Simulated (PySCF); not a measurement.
Method: PBE-D3(BJ)/def2-TZVP // CAM-B3LYP-D3(BJ)/def2-SVP (PySCF). Isolated molecules, 0 K electronic values unless said otherwise. One relaxed conformer stands for a flexible species; it need not be the lowest. Excitations are Tamm–Dancoff values on a coarser integration grid. The basis has no diffuse functions, so Rydberg states are missing or too high.

Reference species (SMILES): `[F][In]([F])[F]` (neutral, multiplicity 1).

| Item | Result |
|---|---|
| S1–T1 gap (TDA) | 0.50 eV |
| S1 excitation (TDA) | 5.01 eV |

Changed species: `C[N]([In]([N](C)C)[N](C)C)C` (3 of 3 F replaced by N(CH3)2; the reference has 0 of 3 F replaced by N(CH3)2).

Question: Give the shifts of the S1–T1 gap (TDA) and S1 excitation (TDA).

Answer: the S1–T1 gap (TDA) falls by 0.21 eV, to 0.29 eV; the S1 excitation (TDA) falls by 2.05 eV, to 2.96 eV.
